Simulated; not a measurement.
Isolated molecules relaxed with PBE0-D4/def2-TZVP; ΔE leaves out vibrations. CCSD(T)/CBS adds triple-zeta CCSD(T) − MP2 to the extrapolated MP2 energy (def2 sets, frozen cores). DFT in def2-TZVPP. Elements past krypton have def2 core potentials. For Ga, I outer-core shells are correlated without core-valence functions, which leaves a few kJ/mol of doubt a bond. Scalar relativity is left out up to krypton.

Consider the redistribution: `C[Si](Cl)(Cl)I` + `[CH3][Ga]([Cl])[C]#N` → `C[Si](Cl)(Cl)C#N` + `[CH3][Ga]([Cl])[I]`.

```
           level  ΔE (kcal/mol)
          PBE-D4          -10.2
       revPBE-D4           -9.8
          B2PLYP          -11.2
CCSD(T)/def2-SVP          -12.9
```

What does CCSD(T)/CBS give? (An estimate is asked.)

The calculation gave: -9.7 kcal/mol. The listed levels differ from it by -0.5, -0.1, -1.5, -3.2 kcal/mol.

Largest T1 diagnostic among the species: 0.012.

The D4 term adds +0.8 kcal/mol with B3LYP and +0.3 kcal/mol with PBE0; it sums over pairs of atoms, weighted by their polarisabilities, and B3LYP, whose exchange is more repulsive, gets the larger term. In def2-TZVPP, CCSD(T) changes the Hartree–Fock value by +2.4 kcal/mol (the triples alone add +0.2 kcal/mol) and MP2 changes it by +2.8 kcal/mol. At CCSD(T), def2-SVP lies −3.2 kcal/mol from the extrapolated value and def2-TZVPP −0.7 kcal/mol.

B3LYP here is the variant with VWN-RPA as its local correlation; programs differ in this.

CCSD(T)/CBS has its own doubt, a few kJ/mol and more with outer-core shells, so smaller differences from it don't rank the levels.

Wall times of runs on species here (7 to 9 atoms): revPBE-D4/def2-TZVPP single point (4 runs), 1.6 to 3.4 s each on 2 to 4 threads; PBE0-D4/def2-TZVP vibrational analysis (4 runs), 79 s to 4.1 min each on 2 to 4 threads, plus one NVIDIA H100 GPU for one of the runs. They ran on AMD EPYC 7R13 or Intel Xeon Platinum 8581C (where recorded). Some hosts and some GPUs were shared, so the times are rough. The program was a development build.
